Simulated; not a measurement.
Reactions of C₂H₈OSi₂ (`CC[Si]O[SiH3]`).

Program: an electronic-structure code. Geometries: PBE0-D4/def2-TZVP. ΔE: electronic, gas phase. CBS: MP2 limit from def2 TZ/QZ plus the TZ coupled-cluster correction, frozen cores. This one scheme is used for every species. Functionals use def2-TZVPP. def2 core potentials past Kr. For In, Se outer-core shells are correlated without core-valence functions, which leaves a few kJ/mol of doubt a bond. Scalar relativity is left out up to krypton. Each species was taken in one conformer, which may not be the lowest.

```
                                                                   reaction  ωB97X-V (kcal/mol)  PBE0-D4 (kcal/mol)  HF/CBS(def2) (kcal/mol)
                  `CC[Si]O[SiH3]` + `NC(O)=S` → `CC[Si]N` + `OC(=S)O[SiH3]`                13.0                12.4                     17.8
                                 `CC[Si]O[SiH3]` → `O[Si@H]1C[C@@H]1[SiH3]`                16.3                14.8                     24.3
                     `CC[Si]O[SiH3]` + acetylene → `CC[SiH]` + `C#CO[SiH3]`                56.5                54.4                     57.3
                 `CC[Si]O[SiH3]` + `[SiH3]S` → `CCS[SiH3]` + `[SiH]O[SiH3]`                10.8                11.4                      9.4
                  `CC[Si]O[SiH3]` + `OC1=CS1` → `[SiH3]OC1=CS1` + `CC[Si]O`                 0.4                 0.3                      2.3
    `CC[Si]O[SiH3]` + `C[SiH](F)[SeH]` → `CC[Si]C` + `F[SiH]([SeH])O[SiH3]`                 8.6                 8.5                      6.7
`CC[Si]O[SiH3]` + `C=C[Si](N)(Cl)OC` → `CC[Si]OC` + `C=C[Si](N)(Cl)O[SiH3]`                -2.0                -2.2                     -2.1
                        `CC[Si]O[SiH3]` + `O=CO` → `O[Si]O[SiH3]` + `CCC=O`               -29.4               -27.3                    -33.6
     `CC[Si]O[SiH3]` + `[Cl][InH][Cl]` → `[SiH3][In]([Cl])[Cl]` + `CC[Si]O`                12.0                 8.3                     18.5
```

(1) Give the CCSD(T)/CBS values in the same order. (Estimate.)

Largest T1 diagnostic: 0.016, for `O=CO`.

Results:

(1) The calculation gave: 12.8, 18.2, 60.0, 11.1, 0.1, 7.7, -2.0, -30.9, 11.4 kcal/mol.

Wall times of runs on species here (4 to 15 atoms): PBE0-D4/def2-TZVPP single point (25 runs), 0.4 to 7.5 s each on 2 to 4 threads, plus one NVIDIA H100 GPU for 2 of the runs; wB97X-V/def2-TZVPP single point (25 runs), 0.85 to 16 s each on 2 to 4 threads, plus one NVIDIA H100 GPU for 2 of the runs; CCSD(T)/def2-TZVPP single point (25 runs), 1.1 s to 4.9 min each on 2 to 4 threads, plus one NVIDIA H100 GPU for 4 of the runs; PBE0-D4/def2-TZVP vibrational analysis (20 runs), 6 s to 6.6 min each on 2 to 4 threads. They ran on various AMD EPYC and Arm Neoverse processors (where recorded). Some hosts and some GPUs were shared with other jobs. The program was a development build.
